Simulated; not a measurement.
Results of a calculation; reference values are marked as such.
Yb II, 69 electrons, occupied as [Kr] 4d10 4f14 5s1 5p6 6s1 5d1 (not the ground configuration). Level of theory: Dirac Kohn-Sham, PBE, spin-unpolarised, spherical densities, point nucleus; open shells are shared between the two j in proportion to 2j + 1 (a radial shooting solver on a logarithmic mesh with Libxc functionals).

X-ray form factor f0, the Fourier transform of the density (f0(0) = 69):

sin(theta)/lambda (1/angstrom)  f0 (electrons)
0.05                                    68.048
0.1                                     65.611
0.15                                    62.446
0.2                                     59.030
0.25                                    55.572
0.3                                     52.186
0.4                                     45.933
0.5                                     40.563
0.6                                     36.000
0.8                                     28.736
1                                       23.482
1.25                                    19.187
1.5                                     16.543
2                                       13.059

Timing: the calculation behind this took 0.18 s on one thread (processor not recorded).
